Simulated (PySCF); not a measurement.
Input of a run on `F[C@@H]1CCCOC[C@H]1F`: the job's settings, then the atoms in Å.
```
{"job": {"kind": "uv", "xc": "CAM-B3LYP", "basis": "def2-SVPD", "solvent": "benzene", "nstates": 6, "ntriplets": 0}, "charge": 0, "multiplicity": 1}
F     -2.471722    -1.192716     0.481243
C     -1.323594    -0.634197    -0.044155
C     -0.114873    -1.259631     0.630815
C      1.150597    -1.199714    -0.216757
C      1.701202     0.199313    -0.435588
O      0.765258     1.092301    -0.983566
C     -0.137419     1.634630    -0.063248
C     -1.443061     0.871573     0.095169
F     -2.355459     1.311010    -0.839738
H     -1.307091    -0.860133    -1.124565
H     -0.383455    -2.311258     0.813037
H      0.047344    -0.806114     1.624847
H      1.939073    -1.812350     0.250606
H      0.943058    -1.656236    -1.199695
H      2.548292     0.161540    -1.137887
H      2.088155     0.606397     0.521611
H      0.343411     1.737339     0.928604
H     -0.405840     2.646124    -0.407431
H     -1.865766     1.086010     1.093796
```

Method: TDDFT CAM-B3LYP/def2-SVPD, vertical, IEF-PCM benzene (non-equilibrium linear response), core orbitals frozen in the response (PySCF, density fitting); geometry PBE0-D3(BJ)/def2-SVP, gas phase, not relaxed in the solvent; ε = 2.271, cavity from Bondi-type radii × 1.2. The static polarisability takes the continuum's full static response.

Problem. What does the run print?

Solution. 
```
coarse grid: 15976 points
cycle   1  E = -508.7958282712  dE =  1.379e+00  |g| = 8.225e-01  |ddm| = 6.531e+00
cycle   2  E = -508.7343508246  dE =  6.148e-02  |g| = 1.068e+00  |ddm| = 2.230e+00
cycle   3  E = -508.9211435516  dE = -1.868e-01  |g| = 5.835e-02  |ddm| = 1.122e+00
cycle   4  E = -508.9217173909  dE = -5.738e-04  |g| = 2.603e-02  |ddm| = 1.147e-01
cycle   5  E = -508.9218691058  dE = -1.517e-04  |g| = 6.861e-03  |ddm| = 5.100e-02
cycle   6  E = -508.9218805926  dE = -1.149e-05  |g| = 6.077e-04  |ddm| = 1.317e-02
cycle   7  E = -508.9218806806  dE = -8.808e-08  |g| = 3.891e-04  |ddm| = 2.132e-03
final grid: 155384 points
cycle   8  E = -509.0141502113  dE = -5.635e-05  |g| = 4.993e-03  |ddm| = 1.255e-01
cycle   9  E = -509.0141488415  dE =  1.370e-06  |g| = 6.078e-03  |ddm| = 1.618e-02
cycle  10  E = -509.0141551983  dE = -6.357e-06  |g| = 4.302e-04  |ddm| = 6.105e-03
cycle  11  E = -509.0141552305  dE = -3.220e-08  |g| = 1.969e-04  |ddm| = 1.251e-03
cycle  12  E = -509.0141552396  dE = -9.053e-09  |g| = 4.077e-05  |ddm| = 3.856e-04
cycle  13  E = -509.0141552400  dE = -4.243e-10  |g| = 8.650e-06  |ddm| = 1.298e-04
converged SCF energy = -509.0141552400

Static polarisability (au): isotropic 83.837, principal 76.465 84.356 90.691

Singlet excitations
state   eV       nm        f      main configurations
  1   7.5339    164.6   0.01114   H->L 0.81, H->L+3 0.08
  2   8.0238    154.5   0.05331   H->L+1 0.83
  3   8.3655    148.2   0.05877   H->L+2 0.52, H->L+3 0.13, H->L+1 0.10
  4   8.5696    144.7   0.01528   H->L+3 0.62, H->L+2 0.14
  5   8.8017    140.9   0.00486   H-1->L 0.36, H->L+5 0.17, H->L+4 0.10
  6   8.8604    139.9   0.00451   H-1->L 0.34, H->L+5 0.16, H->L+4 0.09
```

The cycles run first on a coarse grid and then on the final one, and are numbered through; the first dE on the final grid is taken against the last density's energy on that grid. Energies include the polarisation term of the continuum.

Problem. The same input without solvent ends at -509.008942 Eh. What does the continuum change?

Solution. The energy falls by 0.005213 Eh, 13.69 kJ/mol; the polarisation term alone is -14.76 kJ/mol. HOMO -9.26 → -9.15 eV, LUMO 1.17 → 1.38 eV, dipole 3.73 → 4.19 D. The SCF took 13 cycles in the solvent and 13 in the gas phase.

Cost: of two timed runs behind this (TDDFT CAM-B3LYP/def2-SVPD; inputs of 19 atoms), the shorter took 2.1 min of wall time and the longer 3.2 min, on one thread (processor not recorded).
